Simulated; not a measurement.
Reaction (cleavage of the Si–Al bond): `O=[CH][Al]([OH])[SiH3]` + `CC(=N)Cl` → `C/C(Cl)=N\[SiH3]` + `O=[CH][AlH][OH]`

Isolated molecules relaxed with PBE0-D4/def2-TZVP; ΔE leaves out vibrations. CCSD(T)/CBS adds triple-zeta CCSD(T) − MP2 to the extrapolated MP2 energy (def2 sets, frozen cores). Functionals use def2-TZVPP. HSE06 is defined as in plane-wave codes. Each species was taken in one conformer, which may not be the lowest.

| level | ΔE (kJ/mol) |
| --- | --- |
| BLYP-D4 | -25.8 |
| r2SCAN0-D4 | -22.2 |
| HSE06 | -10.8 |
| RPA@PBE/def2-TZVPP | -20.0 |

(1) What does CCSD(T)/CBS give? (An estimate is asked.)

Largest T1 diagnostic among the species: 0.016.

Answers

(1) The calculation gave: -22.8 kJ/mol. The listed levels differ from it by -3.0, 0.6, 12.0, 2.8 kJ/mol.

From BLYP to BHLYP (50 % exact exchange), in def2-TZVPP and without D4, ΔE moves by −10.8 kJ/mol. The D4 term adds −3.7 kJ/mol with B3LYP and −1.9 kJ/mol with PBE0; it sums over pairs of atoms, weighted by their polarisabilities, and B3LYP, whose exchange is more repulsive, gets the larger term.

B3LYP here is the variant with VWN-RPA as its local correlation; programs differ in this.

CCSD(T)/CBS has its own doubt, a few kJ/mol and more with outer-core shells, so smaller differences from it don't rank the levels.

Wall times of runs on species here (7 to 11 atoms): BLYP-D4/def2-TZVPP single point (4 runs), 1.6 to 2.3 s each; r2SCAN0-D4/def2-TZVPP single point (4 runs), 4.2 to 5.5 s each; PBE0-D4/def2-TZVP relaxation (4 runs), 21 to 73 s each; PBE0-D4/def2-TZVP vibrational analysis (4 runs), 73 s to 2.6 min each. They ran on 2 to 4 threads of Arm Neoverse V1 or Arm Neoverse V2. The hosts were shared, and the program was a development build.
